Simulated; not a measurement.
Consider the cleavage of the Si–P bond: `OP([SiH3])S` + `OC(F)(F)F` → `FC(F)(F)O[SiH3]` + `OPS`.

Program: an electronic-structure code. Geometries: PBE0-D4/def2-TZVP. ΔE: electronic, gas phase. CBS: MP2 limit from def2 TZ/QZ plus the TZ coupled-cluster correction, frozen cores. DFT in def2-TZVPP. B3LYP here is the variant with VWN-RPA as its local correlation; programs differ in this. Each species was taken in one conformer, which may not be the lowest.

```json
{"level": "B3LYP-D4", "ΔE (kJ/mol)": "-73.0", "difference from CCSD(T)/CBS": "2.1"}
{"level": "r2SCAN0-D4", "ΔE (kJ/mol)": "-69.7", "difference from CCSD(T)/CBS": "5.4"}
{"level": "B2PLYP", "ΔE (kJ/mol)": "-79.7", "difference from CCSD(T)/CBS": "-4.6"}
{"level": "PBE", "ΔE (kJ/mol)": "-53.9", "difference from CCSD(T)/CBS": "21.2"}
{"level": "B3LYP", "ΔE (kJ/mol)": "-78.9", "difference from CCSD(T)/CBS": "-3.8"}
{"level": "r2SCANh", "ΔE (kJ/mol)": "-69.3", "difference from CCSD(T)/CBS": "5.8"}
{"level": "LC-ωPBE", "ΔE (kJ/mol)": "-69.8", "difference from CCSD(T)/CBS": "5.3"}
{"level": "HF/def2-SVP", "ΔE (kJ/mol)": "-87.9", "difference from CCSD(T)/CBS": "-12.8"}
{"level": "CCSD/def2-TZVPP", "ΔE (kJ/mol)": "-80.4", "difference from CCSD(T)/CBS": "-5.3"}
{"level": "MP2/def2-QZVPP", "ΔE (kJ/mol)": "-78.2", "difference from CCSD(T)/CBS": "-3.1"}
{"level": "CCSD(T)/CBS", "ΔE (kJ/mol)": "-75.1", "difference from CCSD(T)/CBS": "0"}
```

Largest T1 diagnostic among the species: 0.014.

From PBE to PBE0 (25 % exact exchange), in def2-TZVPP and without D4, ΔE moves by −6.3 kJ/mol. In def2-TZVPP, CCSD(T) changes the Hartree–Fock value by +24.6 kJ/mol (the triples alone add +4.6 kJ/mol) and MP2 changes it by +22.9 kJ/mol.

CCSD(T)/CBS has its own doubt, a few kJ/mol and more with outer-core shells, so smaller differences from it don't rank the levels.

Wall times of runs on species here (6 to 9 atoms): LC-wPBE/def2-TZVPP single point (2 runs), 1.8 to 2.9 s each on 2 threads; B3LYP-D4/def2-TZVPP single point (4 runs), 2.3 to 4.4 s each on 2 to 4 threads; MP2/def2-QZVPP single point (4 runs), 8.5 to 19 s each on 2 to 4 threads; PBE0-D4/def2-TZVP vibrational analysis (4 runs), 42 s to 2.3 min each on 2 to 4 threads. They ran on various AMD EPYC and Arm Neoverse processors (where recorded). Some hosts were shared, and the program was a development build.
